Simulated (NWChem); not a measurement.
Molecule: BH2OCl2F; SMILES of its parts ClB(F)Cl.O

```xyz
7

B      0.2230     0.0397     0.1830
F      1.1126     0.0326     1.2024
Cl    -0.6757     1.5758    -0.0458
Cl    -0.7559    -1.4971     0.0304
O      1.2441    -0.0979    -1.1475
H      1.1021    -1.0004    -1.4812
H      2.1541    -0.0462    -0.8132
```
Atoms are numbered in this order, from 1.

Program: NWChem. Pople sets run with spherical d functions. Coordinates come from a PBE0/def2-SVP optimisation.

Task: Order these by “orbital gap (eV)”, lowest first: B3LYP/STO-3G; B3LYP/3-21G; B3LYP/6-31+G*; B3LYP/6-311G**.

Result: B3LYP/6-31+G* (6.86), B3LYP/6-311G** (7.41), B3LYP/3-21G (8.23), B3LYP/STO-3G (10.56)
